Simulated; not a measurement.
Reactions of C2H7NSn, SMILES `C[C](=N)[SnH3]`.

Gas-phase electronic energies from the program, PBE0-D4/def2-TZVP geometries. CCSD(T)/CBS adds triple-zeta CCSD(T) − MP2 to the extrapolated MP2 energy (def2 sets, frozen cores). This one scheme is used for every species, atoms too. Functionals use def2-TZVPP. B3LYP here is the variant with VWN-RPA as its local correlation; programs differ in this. Open shells (•) are unrestricted, without spin–orbit coupling. Spin–orbit coupling would lower the free atoms: a little for C; strongly for Sn. def2 core potentials past Kr. Bonds to Sn are less sure, by a few kJ/mol each and by 10 to 20 or more in all where they break to atoms, as the def2 sets lack core-valence functions. One conformer a species, not always the lowest. Close contacts that the SMILES don't draw, and that count in the energies: Sn···O 2.65 Å in `CC(=O)[O][SnH3]`.

```json
{"reaction": "`C[C](=N)[SnH3]` → 2 C• + 7 H• + N• + Sn•", "CCSD(T)/CBS(def2) (kJ/mol)": "3696"}
{"reaction": "`C[C](=N)[SnH3]` + `CC(=O)O` → `CC(=O)[O][SnH3]` + `CC=N`", "CCSD(T)/CBS(def2) (kJ/mol)": "-71"}
{"reaction": "`C[C](=N)[SnH3]` + CH₃OH → `C[O][SnH3]` + `CC=N`", "CCSD(T)/CBS(def2) (kJ/mol)": "-37"}
{"reaction": "`C[C](=N)[SnH3]` + `N=C=O` → `O=C=[N][SnH3]` + `CC=N`", "CCSD(T)/CBS(def2) (kJ/mol)": "-71"}
{"reaction": "`C[C](=N)[SnH3]` + H₂ → `N=[CH][SnH3]` + CH₄", "CCSD(T)/CBS(def2) (kJ/mol)": "-38"}
{"reaction": "`C[C](=N)[SnH3]` + `CCN` → `CC[NH][SnH3]` + `CC=N`", "CCSD(T)/CBS(def2) (kJ/mol)": "-14"}
{"reaction": "`C[C](=N)[SnH3]` + `N#CCCO` → `OC[CH2][SnH3]` + `CC(=N)C#N`", "CCSD(T)/CBS(def2) (kJ/mol)": "?"}
{"reaction": "`C[C](=N)[SnH3]` + `N[CH2][SnH3]` → `[SnH3][CH2][SnH3]` + `CC(=N)N`", "CCSD(T)/CBS(def2) (kJ/mol)": "-101"}
{"reaction": "`C[C](=N)[SnH3]` + `C[SiH2][AlH][F]` → `C[SiH2][AlH][SnH3]` + `CC(=N)F`", "CCSD(T)/CBS(def2) (kJ/mol)": "?"}
{"reaction": "`C[C](=N)[SnH3]` → `C=[N][SnH2][CH3]`", "CCSD(T)/CBS(def2) (kJ/mol)": "?"}
```

Problem. Fill in the missing values. (Best estimate.)

Solution. The program gave: `C[C](=N)[SnH3]` + `N#CCCO` → `OC[CH2][SnH3]` + `CC(=N)C#N`: +1.8 kJ/mol; `C[C](=N)[SnH3]` + `C[SiH2][AlH][F]` → `C[SiH2][AlH][SnH3]` + `CC(=N)F`: +149.1 kJ/mol; `C[C](=N)[SnH3]` → `C=[N][SnH2][CH3]`: -25.6 kJ/mol.

Largest T1 diagnostic: 0.018, for `N=C=O`.

Wall-clock times of runs on species here (2 to 13 atoms): PBE0-D4/def2-TZVPP single point (23 runs), 0.05 to 9.5 s each; PBE0-D4/def2-TZVP relaxation (23 runs), 0.15 s to 1.8 min each; CCSD(T)/def2-TZVPP single point (23 runs), 0.1 s to 6.6 min each; PBE0-D4/def2-TZVP vibrational analysis (19 runs), 0.15 s to 6.9 min each. They ran on 2 to 4 threads of various AMD EPYC, Arm Neoverse and Intel Xeon processors (where recorded). Some hosts were shared, and the program was a development build.
